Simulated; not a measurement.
Mt, 109 electrons, occupied as [Hg] 5f14 6p5 6d8 7s2 (a chosen configuration; the ground configuration is not known). Calculated with a radial shooting solver on a logarithmic mesh with Libxc functionals: scalar-relativistic Kohn-Sham, XLYP, spin-polarised, spherical densities, finite nucleus; open shells are filled with parallel spins first (spin-orbit coupling, left out, can overturn this in heavy ions); Fermi nuclear charge, rms radius 6.02 fm (estimated from 0.836 A^(1/3) + 0.57 fm).

Normalised radial functions P(r) = r R(r), r in bohr:

| r | 6p down |
|---|---|
| 0.001622 | 0.0109 |
| 0.001888 | 0.0137 |
| 0.002216 | 0.0173 |
| 0.002579 | 0.0217 |
| 0.003027 | 0.0274 |
| 0.003524 | 0.0341 |
| 0.004135 | 0.0428 |
| 0.004853 | 0.0534 |
| 0.005649 | 0.0656 |
| 0.00663 | 0.0807 |
| 0.007718 | 0.0975 |
| 0.009057 | 0.1176 |
| 0.01054 | 0.1386 |
| 0.01237 | 0.1618 |
| 0.01452 | 0.1848 |
| 0.0169 | 0.2041 |
| 0.01984 | 0.2184 |
| 0.02309 | 0.2223 |
| 0.0271 | 0.2114 |
| 0.03155 | 0.1821 |
| 0.03702 | 0.1277 |
| 0.04345 | 0.0485 |
| 0.05058 | -0.0453 |
| 0.05936 | -0.1514 |
| 0.0691 | -0.2404 |
| 0.08109 | -0.2956 |
| 0.0944 | -0.2870 |
| 0.1108 | -0.1974 |
| 0.13 | -0.0315 |
| 0.1513 | 0.1624 |
| 0.1776 | 0.3398 |
| 0.2068 | 0.4126 |
| 0.2426 | 0.3339 |
| 0.2825 | 0.1112 |
| 0.3315 | -0.2087 |
| 0.389 | -0.4879 |
| 0.4528 | -0.5916 |
| 0.5314 | -0.4576 |
| 0.6186 | -0.1217 |
| 0.726 | 0.3395 |
| 0.8452 | 0.7426 |
| 0.9918 | 1.0124 |
| 1.164 | 1.0751 |
| 1.355 | 0.9674 |
| 1.59 | 0.7500 |
| 1.851 | 0.5196 |
| 2.172 | 0.3103 |
| 2.529 | 0.1675 |
| 2.968 | 0.0759 |
| 3.483 | 0.0292 |
| 4.054 | 0.0100 |
| 4.758 | 0.0026 |
| 5.539 | 0.0006 |
| 6.5 | 0.0001 |
| 7.567 | 0.0000 |
| 8.88 | 0.0000 |

6p down: eigenvalue -51.182 eV, 4 radial nodes at r = 0.0471, 0.133, 0.299, 0.646 bohr, <r> = 1.25 bohr, 90 % of the charge inside 1.79 bohr.

Timing: the calculation behind this took 0.39 s of wall time on one thread (processor not recorded).
